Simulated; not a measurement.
Computed with an electronic-structure code on PBE0-D4/def2-TZVP structures; ΔE is electronic, products minus reactants. CCSD(T)/CBS is the MP2 limit (def2-TZVPP, def2-QZVPP) plus CCSD(T) − MP2 in def2-TZVPP, frozen cores. Functionals use def2-TZVPP. B3LYP here is the variant with VWN-RPA as its local correlation; programs differ in this. One conformer a species, not always the lowest.

Reaction (redistribution): `[AlH2][SiH]1C[SiH2]1` + `P[SiH2]Cl` → `Cl[SiH]1C[SiH2]1` + `[AlH2][SiH2]P`

(1) Is it downhill or uphill in electronic energy at CCSD(T)/CBS, and by how much? (An estimate is asked.)

(2) What do these levels give: r2SCAN-D4, B97M-V, CAM-B3LYP-D4, ωB97X-V, PBE-QIDH, PBE, revPBE, BLYP, r2SCAN, B3LYP, CCSD(T)/def2-SVP, HF/def2-TZVPP? (An estimate is asked.)

Largest T1 diagnostic among the species: 0.015.

Results:

(1) The program gave: Uphill: ΔE = +0.55 eV.

(2) The program gave: r2SCAN-D4 0.60, B97M-V 0.60, CAM-B3LYP-D4 0.41, ωB97X-V 0.43, PBE-QIDH 0.54, PBE 0.59, revPBE 0.53, BLYP 0.45, r2SCAN 0.59, B3LYP 0.43, CCSD(T)/def2-SVP 0.49, HF/def2-TZVPP 0.18 eV.

The D4 term adds +0.05 eV with B3LYP and +0.02 eV with PBE0; it sums over pairs of atoms, weighted by their polarisabilities, and B3LYP, whose exchange is more repulsive, gets the larger term. In def2-TZVPP, CCSD(T) changes the Hartree–Fock value by +0.37 eV (the triples alone add +0.08 eV) and MP2 changes it by +0.40 eV.

Wall times of runs on species here (7 to 11 atoms): CCSD(T)/def2-SVP single point (4 runs), 1.1 to 6.5 s each; B3LYP-D4/def2-TZVPP single point (4 runs), 3.3 to 14 s each; MP2/def2-QZVPP single point (4 runs), 12 to 61 s each; PBE0-D4/def2-TZVP vibrational analysis (4 runs), 72 s to 6.6 min each. They ran on 2 threads of various Arm Neoverse and Intel Xeon processors. The hosts were shared, and the program was a development build.
